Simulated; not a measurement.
Species: At10+. Configuration: [Xe] 4f14 5d7 (the NIST ground configuration). All-electron calculation, scalar-relativistic Kohn-Sham, exchange-only r2SCAN, spin-polarised, spherical densities, finite nucleus; open shells are filled with parallel spins first (spin-orbit coupling, left out, can overturn this in heavy ions); meta-GGA in the generalised Kohn-Sham scheme; Fermi nuclear charge, rms radius 5.5391 fm. Program: a radial shooting solver on a logarithmic mesh with Libxc functionals.

X-ray form factor f0, the Fourier transform of the density (f0(0) = 75):

| sin(theta)/lambda (1/angstrom) | f0 (electrons) |
|---|---|
| 0.05 | 74.609 |
| 0.1 | 73.465 |
| 0.15 | 71.648 |
| 0.2 | 69.278 |
| 0.25 | 66.501 |
| 0.3 | 63.467 |
| 0.4 | 57.175 |
| 0.5 | 51.240 |
| 0.6 | 46.056 |
| 0.8 | 37.936 |
| 1 | 31.814 |
| 1.25 | 25.756 |
| 1.5 | 21.175 |
| 2 | 15.831 |

Time and hardware: the calculation behind this needed 0.19 s on one thread (processor not recorded).
